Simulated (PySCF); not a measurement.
## ¹⁵N chemical shifts

Theory: GFN2-xTB structure, shieldings: GIAO PBE0/pcSseg-1, in PySCF 2.14 (fast rotation and ring inversion assumed for equivalent nuclei, one conformer, isolated molecule, relativity neglected).

Shieldings were converted by a linear fit to measured shifts: ¹⁵N (scatter 6.3 ppm rms vs CH3NO2, solution or neat liquid). Occasional misses reach two or three times the rms, and more in compound classes unlike the fitted ones.

(1) Give the ¹⁵N shifts of `CCP1(=N)CC[SiH2]CC1`, `Cc1scpc1N(C)C`, `Cc1pcsc1N(C)C`.

(2) Order these by ¹⁵N shift, lowest first.
A. C#CC[C@@](F)(CC#N)[SiH2]C
B. NC(=O)C1=CSCCC=C1
C. CCN[SiH2][C@@H](C)O[SiH3]
D. C/N=C/C#CC[Si@@H]1C[C@H]1F
E. CC/C([SiH3])=P/N(C)CC

## Answers

(1) 
| compound | environment | δ (ppm) |
| --- | --- | --- |
| CCP1(=N)CC[SiH2]CC1 | nitrogen bonded to P, H | -375.2 |
| Cc1scpc1N(C)C | aniline-type nitrogen | -337.4 |
| Cc1pcsc1N(C)C | aniline-type nitrogen | -337.0 |

(2) C (-367.0 ppm, nitrogen bonded to C, Si, H), E (-320.5 ppm, nitrogen bonded to 2 C, P), B (-294.0 ppm, amide-type nitrogen), A (-112.6 ppm, nitrile nitrogen), D (-13.3 ppm, imine nitrogen).

Run times: 8 timed runs behind this (PBE0/pcSseg-1 NMR shielding; inputs of 19 to 25 atoms) took 34 s to 1.8 min of wall time each (median 69 s), on one thread of various Arm Neoverse processors (where recorded). Some hosts were shared, so the times are rough.
